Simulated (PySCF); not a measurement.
This PySCF input asks for the NMR shieldings of SMILES CC#C[C@@H]1C[Se][C@H]1BF, C$_{6}$H$_{8}$BFSe; the geometry comes from GFN2-xTB.

```python
import basis_set_exchange as bse
import numpy as np
from pyscf import gto, dft
from pyscf.prop import nmr

atoms = """
C     3.372329    0.229797    0.514053
C     1.943455    0.018519    0.571613
C     0.758232   -0.149013    0.647679
C    -0.670119   -0.372198    0.659393
C    -1.091643   -1.771416    0.189969
Se   -2.664069   -1.080186   -0.809025
C    -1.431907    0.482180   -0.374391
B    -2.337822    1.672103    0.071772
F    -2.713307    2.555099   -0.829379
H     3.759625    0.437323    1.511111
H     3.864271   -0.659182    0.120091
H     3.597056    1.074856   -0.136186
H    -1.063423   -0.176485    1.662180
H    -1.344968   -2.480592    0.975339
H    -0.381171   -2.216026   -0.506860
H    -0.833986    0.648058   -1.273472
H    -2.769552    1.799193    1.155879
"""
names = dict.fromkeys(["C", "Se", "B", "F", "H"], "pcSseg-1")
basis = {el: gto.basis.parse(bse.get_basis(n, elements=[el], fmt="nwchem")) for el, n in names.items()}
mol = gto.M(atom=atoms, basis=basis, charge=0, verbose=0)
mf = dft.RKS(mol, xc="PBE0")
mf.grids.level = 2
mf.grids.alignment = dft.numint.BLKSIZE   # the property module wants whole blocks of grid points
mf.conv_tol = 1e-9
mf.kernel()

calc = nmr.RKS(mf)   # GIAO
C = mf.mo_coeff
Co = C[:, mf.mo_occ > 0]
resp = mf.gen_response(singlet=True, hermi=2)
def vind(x):   # induced exchange potential for any number of trial vectors
    d = np.einsum("pi,xij,qj->xpq", C, 2 * x.reshape(-1, C.shape[1], Co.shape[1]), Co, optimize=True)
    return np.einsum("xpq,pi,qj->xij", resp(d - d.transpose(0, 2, 1)), C, Co, optimize=True).ravel()
mo1, _ = nmr.rhf.solve_mo1(calc, with_cphf=vind)
sigma = calc.kernel(mo1)
for i, s in enumerate(sigma):   # ppm
    print("%2d %-2s %9.2f" % (i, mol.atom_pure_symbol(i), np.trace(s) / 3))
```

Task: What does it print?

Result: 
```
 0 C     182.15
 1 C      97.51
 2 C      97.65
 3 C     156.79
 4 C     152.48
 5 Se   1579.56
 6 C     145.10
 7 B      54.27
 8 F     202.46
 9 H      29.74
10 H      29.68
11 H      29.68
12 H      27.76
13 H      28.68
14 H      27.94
15 H      27.54
16 H      26.45
```

These numbers come from an equivalent density-fitted implementation of the same equations, which agrees with the script to about 0.01 ppm for H and up to a few tenths of a ppm for heavy atoms, so last digits may differ.

Relativistic effects, spin–orbit coupling among them, are left out; they matter for Se and for the light atoms bonded to it.

Size and cost of the density-fitted run: 217 basis functions, 84 s wall time on 1 thread of an Arm Neoverse N1, shared host; peak memory 1.1 GiB.
